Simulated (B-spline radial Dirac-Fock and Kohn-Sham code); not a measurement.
**Cm⁶⁺: input and output of one calculation**

ΔSCF core binding energies without Breit or QED terms, calculated with a radial B-spline solver. Keys: rel is the Hamiltonian (dirac, or spin-free x2c and nr, where L3 and M5 stand for the whole 2p and 3d shells), method is hf or an exchange,correlation pair (spin-unpolarised, also for the hole states), nuc the nuclear model, radius_factor scales its radius, rmax is the box in bohr, h the logarithmic mesh step, order the B-spline order, points the quadrature points per cell, c_factor scales the speed of light, and damp, ndamp, maxit and tol steer the iteration. The run stops when the commutator error falls below 10·tol·max(1, Z/10), or the numerical noise floor, and the energy has settled to about 1e-8 Ha; the virial ratio is −V/T.

Input (task.json):

```json
{"items": [{"Z": 96, "q": 6, "cfg": [[1, 0, 2], [2, 0, 2], [2, 1, 6], [3, 0, 2], [3, 1, 6], [3, 2, 10], [4, 0, 2], [4, 1, 6], [4, 2, 10], [4, 3, 14], [5, 0, 2], [5, 1, 6], [5, 2, 10], [5, 3, 4], [6, 0, 2], [6, 1, 6]], "A": 247, "rrms": 5.8153, "do": "settings", "holes": ["K", "L3", "M5"],
  "settings": [{"rel": "dirac", "method": "hf", "nuc": "fermi", "radius_factor": 0.8, "rmax": 45.0, "h": 0.3, "order": 8, "points": 10, "c_factor": 1.0, "maxit": 60, "damp": 0.5, "ndamp": 3, "tol": 1e-08}]}]}
```

Command: `python xray2_run.py task.json out`

Ground-state iterations:

```
iter   energy (Ha)        error
   1   -31307.22621052  4.19e+00
   2   -31321.59576888  5.04e-01
   3   -31324.48583912  1.52e-01
   4   -31324.73868852  5.63e-02
   5   -31324.76743404  1.75e-02
   6   -31324.77083844  4.48e-03
   7   -31324.77112641  5.06e-04
   8   -31324.77112868  1.08e-04
   9   -31324.77112881  2.80e-06
  10   -31324.77112881  3.49e-07
```

The ground state converged in 10 iterations, with total energy -31324.77113 Ha, virial ratio 1.79768 and highest orbital energy -88.26 eV. ΔSCF binding energies: K (1s) 129254.2 eV, L3 (2p3/2) 19130.6 eV, M5 (3d5/2) 4113.6 eV.
